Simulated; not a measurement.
Values are calculated unless marked as measured or tabulated.
All-electron atom: Mo2+ in [Kr] 4d4. Code: a radial shooting solver on a logarithmic mesh with Libxc functionals. Model: non-relativistic Kohn-Sham, PBE, spin-polarised, spherical densities, point nucleus; open shells are filled with parallel spins first (spin-orbit coupling, left out, can overturn this in heavy ions); relativity is left out, which matters for an element this heavy.

Normalised radial functions P(r) = r R(r), r in bohr:

| r | 3d up | 4s up | 4s down |
|---|---|---|---|
| 0.002115 | 0.0000 | 0.0568 | 0.0574 |
| 0.002443 | 0.0000 | 0.0647 | 0.0654 |
| 0.002821 | 0.0000 | 0.0735 | 0.0743 |
| 0.003258 | 0.0001 | 0.0832 | 0.0842 |
| 0.003732 | 0.0001 | 0.0934 | 0.0944 |
| 0.00431 | 0.0001 | 0.1052 | 0.1063 |
| 0.004978 | 0.0002 | 0.1179 | 0.1192 |
| 0.005749 | 0.0003 | 0.1315 | 0.1330 |
| 0.006639 | 0.0004 | 0.1459 | 0.1475 |
| 0.007668 | 0.0007 | 0.1607 | 0.1625 |
| 0.008785 | 0.0010 | 0.1748 | 0.1767 |
| 0.01015 | 0.0015 | 0.1892 | 0.1913 |
| 0.01172 | 0.0023 | 0.2025 | 0.2047 |
| 0.01353 | 0.0035 | 0.2136 | 0.2159 |
| 0.01563 | 0.0052 | 0.2213 | 0.2237 |
| 0.0179 | 0.0076 | 0.2242 | 0.2267 |
| 0.02068 | 0.0112 | 0.2210 | 0.2235 |
| 0.02388 | 0.0166 | 0.2096 | 0.2119 |
| 0.02758 | 0.0243 | 0.1880 | 0.1901 |
| 0.03185 | 0.0354 | 0.1546 | 0.1563 |
| 0.03649 | 0.0501 | 0.1110 | 0.1122 |
| 0.04214 | 0.0717 | 0.0518 | 0.0524 |
| 0.04867 | 0.1016 | -0.0198 | -0.0201 |
| 0.05621 | 0.1424 | -0.1010 | -0.1022 |
| 0.06491 | 0.1967 | -0.1864 | -0.1885 |
| 0.07437 | 0.2635 | -0.2635 | -0.2664 |
| 0.08589 | 0.3531 | -0.3312 | -0.3349 |
| 0.09919 | 0.4645 | -0.3722 | -0.3762 |
| 0.1146 | 0.5983 | -0.3734 | -0.3774 |
| 0.1323 | 0.7528 | -0.3243 | -0.3277 |
| 0.1528 | 0.9230 | -0.2200 | -0.2222 |
| 0.175 | 1.0900 | -0.0745 | -0.0750 |
| 0.2022 | 1.2609 | 0.1143 | 0.1158 |
| 0.2335 | 1.4095 | 0.3112 | 0.3149 |
| 0.2696 | 1.5177 | 0.4791 | 0.4845 |
| 0.3114 | 1.5684 | 0.5773 | 0.5836 |
| 0.3567 | 1.5527 | 0.5752 | 0.5810 |
| 0.412 | 1.4654 | 0.4556 | 0.4594 |
| 0.4758 | 1.3120 | 0.2211 | 0.2215 |
| 0.5495 | 1.1090 | -0.0963 | -0.1002 |
| 0.6346 | 0.8800 | -0.4435 | -0.4513 |
| 0.7271 | 0.6639 | -0.7427 | -0.7527 |
| 0.8397 | 0.4579 | -0.9759 | -0.9852 |
| 0.9697 | 0.2905 | -1.0862 | -1.0920 |
| 1.12 | 0.1675 | -1.0641 | -1.0649 |
| 1.293 | 0.0867 | -0.9322 | -0.9278 |
| 1.482 | 0.0417 | -0.7464 | -0.7387 |
| 1.711 | 0.0168 | -0.5326 | -0.5240 |
| 1.976 | 0.0058 | -0.3407 | -0.3341 |
| 2.283 | 0.0017 | -0.1939 | -0.1904 |
| 2.636 | 0.0004 | -0.0970 | -0.0959 |
| 3.044 | 0.0001 | -0.0421 | -0.0419 |
| 3.488 | 0.0000 | -0.0166 | -0.0165 |
| 4.028 | 0.0000 | -0.0052 | -0.0052 |
| 4.652 | 0.0000 | -0.0013 | -0.0013 |
| 5.372 | 0.0000 | -0.0003 | -0.0003 |
| 6.205 | 0.0000 | 0.0000 | 0.0000 |
| 7.108 | 0.0000 | 0.0000 | 0.0000 |
| 8.209 | 0.0000 | 0.0000 | 0.0000 |
| 9.481 | 0.0000 | 0.0000 | 0.0000 |

3d up: eigenvalue -242.95 eV, 0 radial nodes, <r> = 0.415 bohr, 90 % of the charge inside 0.662 bohr. 4s up: eigenvalue -80.128 eV, 3 radial nodes at r = 0.0469, 0.186, 0.527 bohr, <r> = 1.13 bohr, 90 % of the charge inside 1.65 bohr. 4s down: eigenvalue -77.473 eV, 3 radial nodes at r = 0.0469, 0.186, 0.527 bohr, <r> = 1.13 bohr, 90 % of the charge inside 1.64 bohr.

Timing: the run behind this took 0.09 s of wall time on one thread (processor not recorded).
